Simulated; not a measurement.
Calculated with an electronic-structure code (gas phase, PBE0-D4/def2-TZVP geometries, no zero-point term in ΔE). CCSD(T)/CBS adds triple-zeta CCSD(T) − MP2 to the extrapolated MP2 energy (def2 sets, frozen cores). This one scheme is used for every species. DFT in def2-TZVPP. No spin–orbit coupling; open shells (•) take unrestricted orbitals. Elements past krypton have def2 core potentials. For In outer-core shells are correlated without core-valence functions, which leaves a few kJ/mol of doubt a bond. Each species was taken in one conformer, which may not be the lowest.

`[CH3][In]([SH])[SH]` → `[CH3][In][SH]`• + `[SH]`•  (homolysis of the In–S bond)

| level | ΔE (kJ/mol) |
| --- | --- |
| PBE-D4 | 322.5 |
| CCSD/CBS(def2) | 327.5 |

(1) What does CCSD(T)/CBS give? (Estimate.)

Largest T1 diagnostic among the species: 0.016.

Results:

(1) The calculation gave: +338.2 kJ/mol. The listed levels differ from it by -15.7, -10.7 kJ/mol.

In def2-TZVPP, CCSD(T) changes the Hartree–Fock value by +98.3 kJ/mol (the triples alone add +10.6 kJ/mol) and MP2 changes it by +118.6 kJ/mol; breaking electron pairs costs correlation energy, which Hartree–Fock lacks. From BLYP to BHLYP (50 % exact exchange), in def2-TZVPP and without D4, ΔE moves by +11.2 kJ/mol. The D4 term adds +9.7 kJ/mol with B3LYP and +5.6 kJ/mol with PBE0; it sums over pairs of atoms, weighted by their polarisabilities, and B3LYP, whose exchange is more repulsive, gets the larger term.

B3LYP here is the variant with VWN-RPA as its local correlation; programs differ in this.

CCSD(T)/CBS has its own doubt, a few kJ/mol and more with outer-core shells, so smaller differences from it don't rank the levels.

Wall times of runs on species here (2 to 9 atoms): PBE-D4/def2-TZVPP single point (3 runs), 0.97 to 2.7 s each; PBE0-D4/def2-TZVPP single point (3 runs), 1 to 3.8 s each; PBE0-D4/def2-TZVP relaxation (3 runs), 1.9 to 51 s each; PBE0-D4/def2-TZVP vibrational analysis (3 runs), 3.9 s to 2.8 min each; CCSD(T)/def2-TZVPP single point (3 runs), 1.4 s to 1.7 min each. They ran on 2 to 4 threads of AMD EPYC 7R13 or Intel Xeon Platinum 8375C (where recorded). Some hosts were shared, so the times are rough. The program was a development build.
